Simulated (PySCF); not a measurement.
Atoms are numbered as in `[CH3:1]/[C:2](=[C:3](\[SiH3:4])[C:5](=[O:6])[F:7])[CH:8]([CH3:9])[CH3:10]`; H(Xn) means a hydrogen on atom n.

[PySCF: GFN2-xTB structure; NMR shieldings at PBE0/pcSseg-1/GIAO; equivalent nuclei averaged; no solvent; single conformer; non-relativistic Hamiltonian]

**Question.** Predict the 2D correlation tables (HSQC, COSY, HMBC).

**Answer.** 

HSQC (one-bond C–H):
```tsv
δH	δC
4.12 (H(C8))	37.4 (C8)
2.02 (H(C1))	18.9 (C1)
1.08 (H(C9)/H(C10))	21.7 (C9/C10)
```

COSY cross peaks (H two or three bonds apart, from the bond graph; peaks can be absent where the dihedral angle is near 90°):
```tsv
δH	δH
4.12 (H(C8))	1.08 (H(C9)/H(C10))
```

HMBC (two and three bonds, from the bond graph):
```tsv
δH	δC
4.30 (H(Si4))	194.2 (C2), 167.7 (C5), 120.0 (C3)
4.12 (H(C8))	194.2 (C2), 120.0 (C3), 21.7 (C9/C10), 18.9 (C1)
2.02 (H(C1))	194.2 (C2), 120.0 (C3), 37.4 (C8)
1.08 (H(C9)/H(C10))	194.2 (C2), 37.4 (C8), 21.7 (C9/C10)
```

Scale: ¹H (σ = 31.72 ppm) and ¹³C (σ = 186.93 ppm) against TMS (reference shieldings calculated alike).

Short H···H contacts in this conformer between protons four or more bonds apart (candidates for NOE cross peaks, intensity ∝ r⁻⁶): H(C1)···H(C10) 2.18 Å, H(C1)···H(Si4) 2.47 Å.

Shifts are as computed. Against solution values, carbons near 30 ppm lie about +3 ppm off and those near 130 ppm about +5 ppm. Of 1211 compounds with measured shifts, 218 miss one by over three times the rms of a fit or turn the order of signals round; such compounds aren't used in these exercises.

Run time: the PBE0/pcSseg-1 NMR shielding run behind this (23 atoms in its input) took 3.5 min (wall time) on one thread (processor not recorded).
